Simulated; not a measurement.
Input (PBE/def2-TZVP):

Input:
```yaml
crystal:
  periodic: [false, false, false]
  atoms:
    - {symbol: Mg, position_ang: [-0.00000000, -0.00000000, -1.24137164]}
    - {symbol: Cl, position_ang: [0.00000000, 0.00000000, 0.87626233]}
basis:
  gaussian:
    orbitals: def2-TZVP
hamiltonian:
  xc: {name: PBE}
total_charge: 1
relax: {f_tol: 0.003, max_steps: 100}
```

Output:

```
WARN dft: RAYON_NUM_THREADS=1 ignored (pool sized by the plan → 1); use --threads N
Functional definition: PBE
integrals: 0.02 GiB planned
544 factors; their error is unknown
mean field: 0.12 GiB planned
mean field evaluation 1: about -17944.1563 eV, gradient 5.7e1 eV
mean field evaluation 2: about -17833.2785 eV, gradient 1.6e2 eV
mean field evaluation 4: about -17951.7079 eV, gradient 1.5e1 eV
mean field evaluation 8: about -17952.3915 eV, gradient 9.4e-2 eV
mean field -17952.39157527 eV, -659.7382218230 hartree, gradient 3.0e-5 eV, S^2 0.000000; 0 other end points of the search recorded, 0 dependent functions left out
the calculation of the forces begins
reference -17952.39161707 eV, -659.7382233593 hartree; 14, 14 occupied and 55, 55 virtual orbitals, 544 factors
relax step   1: F+E_penalty+E_count = -17952.39157527 eV  Δ(F+E_penalty+E_count) = +0.000e0 eV  max|allowed force component| = 1.101e-1 eV/Å  Δτ_max = 0.0000 Å  (25 SCF iters, accepted)
these checks for a lower state are left out or cut short: starts, cluster_reference, orbital_swaps, neighbouring_geometries, increment
integrals: 0.02 GiB planned
544 factors; their error is unknown
mean field: 0.12 GiB planned
mean field evaluation 16: about -17952.3977 eV, gradient 1.5e-1 eV
mean field -17952.39195273 eV, -659.7382356946 hartree, gradient 7.3e-6 eV, S^2 0.000000; 0 other end points of the search recorded, 0 dependent functions left out
the calculation of the forces begins
reference -17952.39199445 eV, -659.7382372277 hartree; 14, 14 occupied and 55, 55 virtual orbitals, 544 factors
relax step   2: F+E_penalty+E_count = -17952.39195273 eV  Δ(F+E_penalty+E_count) = -3.775e-4 eV  max|allowed force component| = 2.519e-2 eV/Å  Δτ_max = 0.0028 Å  (25 SCF iters, accepted)
these checks for a lower state are left out or cut short: starts, cluster_reference, orbital_swaps, neighbouring_geometries, increment
integrals: 0.02 GiB planned
544 factors; their error is unknown
mean field: 0.12 GiB planned
mean field -17952.39197392 eV, -659.7382364732 hartree, gradient 3.3e-5 eV, S^2 0.000000; 0 other end points of the search recorded, 0 dependent functions left out
the calculation of the forces begins
reference -17952.39201561 eV, -659.7382380054 hartree; 14, 14 occupied and 55, 55 virtual orbitals, 544 factors
relax step   3: F+E_penalty+E_count = -17952.39197392 eV  Δ(F+E_penalty+E_count) = -2.119e-5 eV  max|allowed force component| = 3.562e-4 eV/Å  Δτ_max = 0.0008 Å  (18 SCF iters, accepted)
integrals: 0.02 GiB planned
544 factors; their error is unknown
mean field: 0.12 GiB planned
mean field evaluation 32: about -17951.6920 eV, gradient 1.5e1 eV
mean field -17952.39197392 eV, -659.7382364732 hartree, gradient 3.3e-5 eV, S^2 0.000000; 1 other end points of the search recorded, 0 dependent functions left out
the calculation of the forces begins
reference -17952.39201561 eV, -659.7382380054 hartree; 14, 14 occupied and 55, 55 virtual orbitals, 544 factors
Total energy: -17952.39201561 eV, -659.7382380054 hartree
Atom 0 at    -0.000000    -0.000000    -1.244998 Å, force    -0.000000    -0.000000    -0.000356 eV/Å
Atom 1 at     0.000000     0.000000     0.879889 Å, force    -0.000000     0.000000     0.000356 eV/Å
Dipole moment:     0.000000     0.000000    -2.018129 e Å
```
